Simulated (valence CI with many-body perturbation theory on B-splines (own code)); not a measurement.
# Cm73+: key properties

Calculated by relativistic CI+MBPT: five valence electrons over a frozen Dirac-Fock core [Ar], radial functions for each j: 7 s, 7 p, 8 d, 6 f, 4 g, 1 h, with the one-electron correlation potential Σ1, the two-electron term Σ2, the three-electron term Σ3, Breit, model QED; selected CI, second order for the rest, scaled by the run's own slope (own B-spline code, finite nucleus).

The last digits are not significant, and no measured levels were compared; by estimate large intervals hold to a few tenths of a per cent, small ones and those within an open d or f shell to about a per cent. The list stops below the first excitations out of the core. Only levels of the ground parity were solved; by the run's estimate the other parity begins above the list, which can be wrong where configurations are misplaced.

Levels are named by their leading jj configuration (3d3/2^4 stands for four electrons in 3d with j = 3/2), which in mixed levels can hold well under half, so a name can repeat and another be missing.

Rates and lifetimes use the calculated energies. Strong lines usually hold to 10 to 20 %, long lifetimes can be off by a factor of two.

Problem. What is the ground level?

Solution. (3d3/2^4 3d5/2) J=5/2, composition 28 % 3d5 2D + 22 % 3d5 4P + 21 % 3d5 2F, g = 1.209.

Problem. What is the ionisation energy?

Solution. 9182.8 eV; NIST lists 9180 ± 90 eV (theoretical).

Problem. How well does LS coupling describe the low levels?

Solution. Among the lowest 10 levels the leading LS term, summed over configurations, holds 39 % on average. For single configurations the figures are 39 % in LS and 99 % in jj coupling. Terms mix most in the J = 5/2 level at 1821100 cm⁻¹, where the leading one holds 28 %.

The run behind this took 36 s on one thread of Arm Neoverse V1. The host was shared, so the time is rough.
